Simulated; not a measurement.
Results of a calculation; reference values are marked as such.
Bi, configuration [Xe] 4f14 5d9.75 6s2 6p3 6d0.25 (fractional occupations, a model configuration).

Level of theory: Dirac Kohn-Sham, XLYP, spin-unpolarised, spherical densities, point nucleus; open shells fill j = l - 1/2 first (a radial shooting solver on a logarithmic mesh with Libxc functionals).

Energy parts (Ry):
| part | energy |
|---|---|
| total | -43167.0597 |
| kinetic | 50504.0739 |
| electron-nucleus | -109452.8919 |
| Hartree | 16583.3051 |
| exchange-correlation | -801.5468 |

Orbitals (lengths in bohr, moments of r in powers of bohr; <r^-3> diverges for s and p1/2):
| orbital | occ. | eigenvalue (Ry) | <r^2> | <r^-3> | small-component weight |
|---|---|---|---|---|---|
| 1s1/2 | 2 | -6654.426 | 0.0003459 | - | 1.01e-01 |
| 2s1/2 | 2 | -1194.639 | 0.005184 | - | 2.33e-02 |
| 2p1/2 | 2 | -1147.648 | 0.003642 | - | 2.34e-02 |
| 2p3/2 | 4 | -977.0531 | 0.004822 | 24420 | 2.05e-02 |
| 3s1/2 | 2 | -288.4217 | 0.03358 | - | 7.84e-03 |
| 3p1/2 | 2 | -267.2261 | 0.03049 | - | 7.79e-03 |
| 3p3/2 | 4 | -229.0295 | 0.03680 | 5795 | 6.95e-03 |
| 3d3/2 | 4 | -194.3702 | 0.02801 | 1019 | 6.84e-03 |
| 3d5/2 | 6 | -186.2746 | 0.02972 | 827.0 | 6.61e-03 |
| 4s1/2 | 2 | -66.28727 | 0.1605 | - | 2.72e-03 |
| 4p1/2 | 2 | -57.07782 | 0.1625 | - | 2.62e-03 |
| 4p3/2 | 4 | -47.66271 | 0.1934 | 1436 | 2.29e-03 |
| 4d3/2 | 4 | -32.70627 | 0.2000 | 229.9 | 2.09e-03 |
| 4d5/2 | 6 | -30.94982 | 0.2105 | 182.2 | 2.01e-03 |
| 5s1/2 | 2 | -11.69823 | 0.7734 | - | 7.48e-04 |
| 4f5/2 | 6 | -11.53946 | 0.2291 | 40.65 | 1.65e-03 |
| 4f7/2 | 8 | -11.13584 | 0.2355 | 38.47 | 1.62e-03 |
| 5p1/2 | 2 | -8.50333 | 0.8814 | - | 6.60e-04 |
| 5p3/2 | 4 | -6.68242 | 1.069 | 273.7 | 5.56e-04 |
| 5d3/2 | 4 | -2.23173 | 1.684 | 29.90 | 3.66e-04 |
| 5d5/2 | 5.75 | -2.00925 | 1.811 | 23.05 | 3.43e-04 |
| 6s1/2 | 2 | -1.14873 | 5.265 | - | 1.18e-04 |
| 6p1/2 | 2 | -0.51814 | 8.457 | - | 7.28e-05 |
| 6p3/2 | 1 | -0.36958 | 11.48 | 20.65 | 5.28e-05 |
| 6d3/2 | 0.25 | -0.01548 | 424.3 | 0.02453 | 9.04e-07 |
| 6d5/2 | 0 | -0.01530 | 436.0 | 0.01850 | 8.44e-07 |

The highest occupied level is 6d3/2 at -0.211 eV. Summed over all electrons, <r^2> = 177.1 bohr^2, which gives a Langevin (diamagnetic) susceptibility term of -140 x 10^-6 cm^3/mol.

The run behind this took 0.35 s of wall time on one thread (processor not recorded).
